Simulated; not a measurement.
Trial structure: H4O2Si3, drawn as O=[Si](O)[SiH]=[SiH2].

```xyz
9

Si    -2.3276     0.0767     0.0271
O      2.9004    -0.3478    -0.1073
O      1.2458     1.8987     0.5509
Si     1.3450     0.3934     0.1119
Si    -0.5150    -0.7935    -0.2302
H     -2.4115     1.4860     0.4381
H     -3.5552    -0.7010    -0.1970
H      3.7437     0.1898     0.0476
H     -0.4254    -2.2024    -0.6411
```
Charge 0, spin multiplicity 1.

Calculation: PBE0/def2-TZVP, restricted.

After 8 energy evaluations the energy has fallen by 58.1 kJ/mol and the intended bonds are there. The end point (Cs): probably a shallow saddle point (48i cm⁻¹; another run reaches a lower structure with the same bonds). The lowest imaginary mode moves mainly H9, H6, H8, H7, Si5. The symmetry of the start probably held the run here.
Pushed off the saddle, the structure relaxes by a further 0.39 kJ/mol and now the bonds are those of the previous point (now against before: another conformation, O–Si–Si–Si torsions 21/161° against 0/180°). The end point (C1): minimum.

Final geometry:
```xyz
9

Si    -2.2502     0.0530     0.1331
O      2.7193    -0.3852     0.0625
O      1.2298     1.9664     0.3893
Si     1.3458     0.4848     0.0790
Si    -0.4072    -0.8506    -0.5146
H     -2.3418     1.5174     0.3090
H     -3.5655    -0.6257     0.0572
H      3.5259     0.0913     0.2848
H     -0.2553    -2.3236    -0.5537
```

Another start of this set ends 328.8 kJ/mol lower at this level (bonds 4 H–Si, 4 O–Si, 1 Si–Si; C2v). Bonds are judged by distance (1.2 times the sum of covalent radii, 1.32 for bridging hydrogen, 1.5 where pieces are held stiffly; atoms across a flat four-ring of two O, N, S or halogen bridges, and doubly bridged s-block atoms, are not joined).

The first relaxation and Hessian took around 9 core-minutes (rough).
